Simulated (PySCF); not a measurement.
## Which method gave which barrier?

Saddle point of CH7FOSi, singlet (CH₆OSi ([CH3][O][SiH3]) + HF → CH₅FOSi ([CH3][O][SiH2][F]) + H₂; bonds formed: Si1–F8, H2–H7; bonds broken: Si1–H2, H7–F8), PBE0-D4/def2-TZVP structure:

Si1  (0.696, 0.161, 0.834)
H2  (1.959, -0.978, 0.786)
O3  (-0.877, -0.074, 0.507)
C4  (-1.548, 0.130, -0.720)
H5  (1.305, 1.487, 0.612)
H6  (0.672, -0.115, 2.294)
H7  (1.818, -0.840, -0.170)
F8  (1.184, -0.320, -1.033)
H9  (-1.180, -0.555, -1.485)
H10  (-2.609, -0.052, -0.548)
H11  (-1.418, 1.156, -1.077)
(Å)

Computed with PySCF 2.14 with density fitting (its default auxiliary sets; JK sets also for MP2 and CCSD(T)) (basis: def2-TZVPP, with def2-QZVPP for the basis limit); correlated methods freeze the cores. B3LYP uses VWN-RPA correlation. Extrapolation: Hartree–Fock as exp(−7.88 √X), correlation as X^−2.97. Four methods, as single points on the PBE0-D4 structures, gave these electronic barriers from the start structure: 96.5, 121.4, 131.6, 188.0 kJ/mol.

Q: The methods were, in alphabetical order, B3LYP-D4, CCSD(T), HF, PBE-D4. Which gave which? (Judge from chemistry; the calculation decides.)

A: Computed: PBE-D4 96.5; B3LYP-D4 121.4; CCSD(T) 131.6; HF 188.0 kJ/mol. For comparison, CCSD(T) at an estimated basis limit (MP2 extrapolated from triple and quadruple zeta, plus CCSD(T) − MP2 in triple zeta) gives 127.7 kJ/mol.

T1 diagnostic: at most 0.013.

Labels in which every atom is bracketed show which atoms are joined, not bond orders.

For scale, one of the runs: CCSD(T)/def2-TZVPP, 233 basis functions, launched by `OMP_NUM_THREADS=4 python run.py`. Hardware: 4 CPU threads of an Arm Neoverse V2, shared host. Wall time 15 min; peak host memory 4.5 GiB.
